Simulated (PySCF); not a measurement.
Simulated C 1s region for `C#C[Si@@H](C=C)[CH2][GeH3]`, binding energy against the vacuum level.

Every computed line was given a Gaussian of 1.0 eV full width at half maximum and an area set by the number of equivalent atoms; the highest printed point is 100. Level of theory: delta-SCF UKS SCAN, pcX-2 on the ionised atom, pcseg-1 elsewhere, spin-free X2C (PySCF 2.14.0).

binding energy (eV), intensity and a bar:
```
    288.4          0 
    288.5          0 
    288.6          0 
    288.7          1 
    288.8          2 
    288.9          3 #
    289.0          6 ##
    289.1          9 ###
    289.2         14 ####
    289.3         22 #######
    289.4         31 #########
    289.5         42 #############
    289.6         55 ################
    289.7         68 ####################
    289.8         80 ########################
    289.9         90 ###########################
    290.0         97 #############################
    290.1        100 ##############################
    290.2         98 ##############################
    290.3         93 ############################
    290.4         84 #########################
    290.5         72 ######################
    290.6         60 ##################
    290.7         47 ##############
    290.8         36 ###########
    290.9         26 ########
    291.0         18 #####
    291.1         12 ####
    291.2          8 ##
    291.3          5 #
    291.4          3 #
    291.5          1 
    291.6          1 
    291.7          0 
    291.8          0 
    291.9          0
```

Count the maxima, the lines and the sites behind this envelope.

The curve has 1 maximum (at 290.1 eV). Under it lie 5 lines from 5 inequivalent carbon sites. At this width some lines have no maximum of their own.

Decompose the envelope and assign each component. Numbering: `[CH:1]#[C:2][Si@@H:3]([CH:4]=[CH2:5])[CH2:6][GeH3:7]`.

| position (eV) | relative area | line | atoms | environment |
| --- | --- | --- | --- | --- |
| 289.86 | 1 | C 1s | C6 | sp3 carbon bound to silicon |
| 290.03 | 1 | C 1s | C2 | alkyne carbon |
| 290.04 | 1 | C 1s | C4 | alkene CH carbon |
| 290.24 | 1 | C 1s | C1 | terminal alkyne carbon |
| 290.45 | 1 | C 1s | C5 | terminal =CH2 carbon |

What are the centre and the root-mean-square width of the whole band?

The area-weighted mean of the lines is 290.12 eV. Their own spread about it is 0.20 eV (rms) and each Gaussian has σ = 1.0/2.355 = 0.42 eV; the variances add, which gives 0.47 eV.

The listed C 1s values span 0.59 eV, from C6 (bonded to 2 H, Ge and Si) to C5 (bonded to C (double bond) and 2 H). The widest gap between neighbouring values is 0.21 eV, between 290.24 and 290.45 eV. Summing the Pauling electronegativity differences to the bonded atoms, each weighted by its formal bond order, gives -1.89 for the lowest site and -0.70 for the highest; the largest sum, -0.35, belongs to C1, 0.21 eV below the top. The values 290.03 and 290.04 eV lie too close for their order to be trusted.

The curve has no shake-up lines and no vibrational structure. Spin contamination (⟨S²⟩ against 0.75 for a pure doublet) is marked for C 1s of C1 (0.85) and C 1s of C2 (0.87), which makes these values less certain. One conformer (not necessarily the lowest) at the PBE0-D3(BJ)/def2-SVP geometry, without solvent, vibrations or thermal averaging.

Time: 1.7 min; peak memory 0.80 GiB. Hardware: one thread of an Arm Neoverse V1, no GPU, shared host with 32 logical CPUs at a one-minute load of 24.

The values belong to the conformer `[CH:1]#[C:2][Si@@H:3]([CH:4]=[CH2:5])[CH2:6][GeH3:7]`: C2–Si3–C4–C5 126°, C2–Si3–C6–Ge7 56°.
